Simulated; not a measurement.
Values are calculated unless marked as measured or tabulated.
Initial-state core-level shifts of neutral astatine when its valence configuration changes from [Hg] 6p5. Code: a radial shooting solver on a logarithmic mesh with Libxc functionals. Model: scalar-relativistic Kohn-Sham, LDA (Slater exchange, Perdew-Wang correlation), spin-polarised, spherical densities, point nucleus; open shells are filled with parallel spins first (spin-orbit coupling, left out, can overturn this in heavy ions). Shifts are changes of the shell-averaged eigenvalues in eV (positive: less bound).

valence                          2p       3d       4d      5p
[Xe] 4f14 5d9 6s2 6p6        -6.979   -6.853   -6.609  -5.553
[Xe] 4f14 5d10 6s1 6p6       -1.712   -1.729   -1.729  -1.664
[Xe] 4f14 5d9.5 6s2 6p5.5    -3.478   -3.418   -3.300  -2.785
[Xe] 4f13.5 5d10 6s2 6p5.5  -12.118  -13.279  -10.686  -4.601
[Xe] 4f13 5d10 6s2 6p6      -24.438  -26.774  -21.480  -9.221

Cost: 6 timed runs behind this needed 0.34 to 0.37 s of wall time each (median 0.34 s), on one thread (processor not recorded).
